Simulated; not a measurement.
Input (CAM-B3LYP/def2-TZVPD) for the Be atom in its excited 2s2p triplet state (the ground state is the 2s² singlet):

Input:
```yaml
crystal:
  periodic: [false, false, false]
  atoms:
    - {symbol: Be, position_ang: [0.00000000, 0.00000000, 0.00000000]}
basis:
  gaussian:
    orbitals: def2-TZVPD
hamiltonian:
  xc: {name: CAM-B3LYP}
magnetization: {spin_polarized: true, initial_magnetization: 2}
scf: {lower_state_search: full}
```

End of the output:

```
integrals: 0.00 GiB planned
140 factors; their error is unknown
integrals: 0.03 GiB planned
55 factors; integrals over basis functions are off by at most 1.5e-4 eV
mean field: 0.05 GiB planned
mean field evaluation 1: about -395.9237 eV, gradient 2.4e0 eV
mean field evaluation 2: about -396.0944 eV, gradient 7.7e-1 eV
mean field evaluation 4: about -396.1251 eV, gradient 2.3e-1 eV
mean field evaluation 8: about -396.1240 eV, gradient 3.1e-4 eV
mean field evaluation 16: about -396.1138 eV, gradient 2.6e-1 eV
mean field -396.12398595 eV, -14.5572879812 hartree, gradient 2.1e-5 eV, S^2 2.000002; 1 other end points of the search recorded, 0 dependent functions left out
reference -396.12407870 eV, -14.5572913897 hartree; 3, 1 occupied and 19, 21 virtual orbitals, 140 factors
Total energy: -396.12407870 eV, -14.5572913897 hartree
```
